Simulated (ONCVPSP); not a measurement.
K ONCV: all-electron and pseudo phase curves

- Element: K (Z = 19)
- Generator: ONCVPSP 4.0.1
- Type: optimised norm-conserving Vanderbilt (ONCV)
- Functional: PBE
- Relativity: scalar-relativistic
- Frozen core: [Ne]
- Valence charge: 9
- Reference configuration: 3s2 3p6 4p1
- Partial waves: 3s: rc 1.95 bohr, ncon 5, nbas 9, qcut 6.3 1/bohr, 1 projector; 3p+4p: rc 2.00 bohr, ncon 3, nbas 8, qcut 6.7 1/bohr, 2 projectors; d scattering state at 0.26 Ha: rc 1.85 bohr, ncon 4, nbas 7, qcut 6.1 1/bohr, 3 projectors, debl 3 Ha
- Local potential: polynomial inside 1.75 bohr (lpopt 5, dvloc0 2 Ha)
- Core correction: none

The phase is arctan(r·R′/R) of the radial function R(r), unwrapped; energies in Ha, scanned from -3 to 5 Ha. A pole is an energy at which the radial function vanishes at the test radius. The pseudo phase is shifted by a multiple of π to meet the all-electron one at the reference energy, and phase errors are pseudo minus all-electron; the curves can meet again beyond the range given. Levels narrower than the energy grid can be missing from the lists of poles.

```
channel  radius (bohr)  reference energy (Ha)  poles, all-electron  poles, pseudo  unbroken range about the reference energy with phases within 0.05 rad  phase error 1 Ha above the reference energy (rad)
      s           1.98                  -1.35          -0.98, 4.76    -0.99, 2.75                                                             below -0.1                                             -0.025
      p           2.03                  -0.05          -0.29, 4.83    -0.29, 4.83                                                        the whole range                                             +0.000
      d           1.88                   0.26                 0.98           0.98                                                        the whole range                                             -0.000
```

Phases in the d channel:

```
E (Ha)  all-electron  pseudo
 -2.98         1.289   1.289
 -2.54         1.257   1.257
 -2.10         1.213   1.213
 -1.66         1.147   1.147
 -1.22         1.033   1.033
 -0.78         0.791   0.791
 -0.34         0.110   0.110
  0.10        -0.932  -0.932
  0.54        -1.371  -1.371
  0.98        -1.569  -1.569
  1.42        -1.715  -1.715
  1.86        -1.888  -1.888
  2.30        -2.227  -2.227
  2.74        -3.176  -3.176
  3.18        -4.066  -4.066
  3.62        -4.366  -4.366
  4.06        -4.498  -4.498
  4.50        -4.575  -4.575
  4.94        -4.627  -4.627
```

The ONCVPSP run behind this needed 4.7 s (wall time) on one thread (processor not recorded).
